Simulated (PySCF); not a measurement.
Molecule: `C=C/C(C#N)=C/C`, C6H7N.

Geometry (Å), atoms numbered from 1 in this order:
```xyz
14

C     2.139   -1.255    0.907
C     0.971   -1.254    0.275
C     0.149   -0.068    0.066
C     0.643    1.159    0.574
N     1.047    2.150    0.986
C    -1.031   -0.106   -0.579
C    -1.914    1.061   -0.826
H     2.563   -0.353    1.316
H     2.709   -2.159    1.036
H     0.561   -2.171   -0.129
H    -1.382   -1.058   -0.958
H    -2.057    1.199   -1.898
H    -1.500    1.973   -0.403
H    -2.898    0.881   -0.390
```

Frames of a GFN2-xTB Langevin trajectory at 400 K; GIAO PBE0/pcSseg-1 shieldings in PySCF, gas phase, non-relativistic; equivalent atoms averaged within each frame.

References, each an isolated molecule treated in the same way: 13C (σ = 186.93 ppm), 1H (σ = 31.72 ppm) against TMS; 15N (σ = 267.73 ppm) vs NH3. The references are static minima.

Task: How do the shifts (ppm) fluctuate along the trajectory?

Result: 
```
         time (fs)     C6     C2     C1     C4     C3    C7     N5   H11    H9   H10
               250  153.2  137.8  131.5  123.0  120.5  20.2  321.2  6.51  6.31  6.30
               425  159.7  140.4  119.5  115.5  123.6  23.9  315.0  7.80  4.55  6.63
               625  171.1  140.0  125.3  119.3  127.4  26.0  326.8  7.54  4.99  7.53
               800  151.2  143.6  135.8  116.7  117.9  19.8  313.0  6.40  6.90  6.73
              1000  149.5  134.0  129.7  120.2  133.1  30.1  323.0  5.71  5.24  6.33
    mean of frames  156.9  139.2  128.4  118.9  124.5  24.0  319.8  6.79  5.60  6.70
standard deviation    8.8    3.5    6.2    3.0    6.0   4.3    5.7  0.86  0.98  0.50
```

5 frames give an uncertainty of the mean of about the standard deviation over 2.2 at best, since frames this close in time may not be independent; classical motion lacks zero-point vibration, and the reference would need the same averaging.

Timing: 5 timed runs behind this (PBE0/pcSseg-1 NMR shielding; inputs of 14 atoms) took 13 to 20 s of wall time each (median 14 s), on one thread of Intel Xeon Platinum 8488C. The hosts were shared with other jobs.
